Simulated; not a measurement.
Benzotrithiophene (C₁₂H₆S₃) was relaxed with PBE-D4 (def2-SVP) in these states: charge +1 doublet, charge -1 doublet, neutral singlet. The geometries follow in no particular order.

A:

```xyz
21

C     0.215    2.356   -2.606
C     0.554    2.499   -1.285
C     0.319    1.301   -0.533
C    -0.223    0.237   -1.369
S    -0.408    0.759   -3.006
C    -0.537   -1.043   -0.848
C    -1.073   -2.205   -1.511
C    -1.237   -3.265   -0.650
S    -0.752   -2.883    0.975
C    -0.309   -1.272    0.535
C     0.222   -0.259    1.401
C     0.516   -0.295    2.786
C     1.024    0.920    3.251
S     1.163    2.126    2.035
C     0.524    1.019    0.827
H     0.291    3.107   -3.404
H     0.959    3.428   -0.863
H    -1.324   -2.251   -2.580
H    -1.622   -4.268   -0.873
H     0.367   -1.167    3.438
H     1.330    1.156    4.280
```

B:

Cartesian coordinates in Å:
```
C 0.785 2.240 -2.630
C 0.084 1.059 -2.662
C -0.018 0.441 -1.369
C 0.633 1.201 -0.363
S 1.348 2.647 -1.032
C 0.666 0.789 1.001
C 1.267 1.416 2.146
C 1.077 0.698 3.302
S 0.166 -0.765 3.046
C 0.019 -0.428 1.338
C -0.648 -1.230 0.368
C -1.350 -2.475 0.516
C -1.863 -2.938 -0.672
S -1.514 -1.882 -2.014
C -0.652 -0.773 -0.976
H 1.011 2.912 -3.467
H -0.350 0.638 -3.579
H 1.817 2.366 2.108
H 1.426 0.944 4.313
H -1.467 -3.004 1.472
H -2.437 -3.856 -0.846
```

C:

| atom | x (Å) | y (Å) | z (Å) |
| --- | --- | --- | --- |
| C1 | 0.981 | 3.334 | -0.773 |
| C2 | 1.632 | 2.363 | -0.045 |
| C3 | 0.906 | 1.126 | 0.047 |
| C4 | -0.350 | 1.208 | -0.659 |
| S5 | -0.573 | 2.801 | -1.398 |
| C6 | -1.260 | 0.104 | -0.716 |
| C7 | -2.539 | -0.026 | -1.351 |
| C8 | -3.126 | -1.280 | -1.178 |
| S9 | -2.103 | -2.324 | -0.222 |
| C10 | -0.876 | -1.090 | -0.045 |
| C11 | 0.360 | -1.227 | 0.671 |
| C12 | 0.894 | -2.333 | 1.388 |
| C13 | 2.139 | -2.088 | 1.961 |
| S14 | 2.704 | -0.441 | 1.622 |
| C15 | 1.235 | -0.079 | 0.693 |
| H16 | 1.326 | 4.354 | -0.986 |
| H17 | 2.616 | 2.520 | 0.421 |
| H18 | -3.012 | 0.787 | -1.921 |
| H19 | -4.088 | -1.647 | -1.551 |
| H20 | 0.372 | -3.297 | 1.484 |
| H21 | 2.763 | -2.762 | 2.558 |

Judge from the bond lengths which geometry belongs to which state (an estimate).

A is the charge +1 doublet (C13–S14 1.718 Å, C4–S5 1.727 Å, C3–C4 1.458 Å); B is the neutral singlet (C13–S14 1.742 Å, C4–S5 1.747 Å, C3–C4 1.419 Å); C is the charge -1 doublet (C13–S14 1.774 Å, C4–S5 1.770 Å, C3–C4 1.443 Å).

At PBE-D4/def2-SVP the highest occupied level of the relaxed charge -1 doublet lies above zero (up to 2.33 eV). By energy differences, losing it releases 0.30 eV (each at its own geometry, to the charge 0 singlet, at PBE-D4/def2-SVP). At PBE-D4/def2-SVP the gap within one spin of the relaxed charge -1 doublet nearly closes, so an electron or hole may be smeared out by delocalisation error.

Timing: 3 timed runs behind this (PBE-D4/def2-SVP relaxation; inputs of 21 atoms) took 21 to 56 s of wall time each, on 4 threads of Arm Neoverse V1. Launch command: `dft run in.yaml --threads 4 --pin off --events-out ev --progress --plain --max-ram 6963MiB`. The hosts were shared, and the program was a development build.
